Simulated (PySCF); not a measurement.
H₄Al (SMILES [AlH4-]), charge -1, singlet, at a GFN2-xTB geometry (such geometries of metal compounds can be far from the true shape).

The PySCF input:
```python
from pyscf import gto, scf, dft

mol = gto.M(
    atom='''
Al    0.000000    0.000000    0.000000
H     1.189264   -0.207851    1.091787
H    -1.184882    0.904432    0.653920
H    -0.599867   -1.450317   -0.431617
H     0.595484    0.753737   -1.314090
''',
    basis='cc-pv(d+d)z',
    charge=-1,
    spin=0,
    verbose=3,
)

mf = dft.RKS(mol)
mf.xc = 'r2scan'
mf = mf.density_fit(auxbasis='def2-universal-jkfit')
mf.kernel()
```

Problem. What does this run give for the HOMO energy, total energy, nuclear repulsion energy, HOMO-LUMO gap, number of basis functions?

Solution. 
```json
{
  "HOMO energy": "-1.18 eV",
  "total_energy": "-244.8047 Eh",
  "nuclear_repulsion_energy": "18.0996 Eh",
  "HOMO-LUMO gap": "7.66 eV",
  "number_of_basis_functions": "43"
}
```
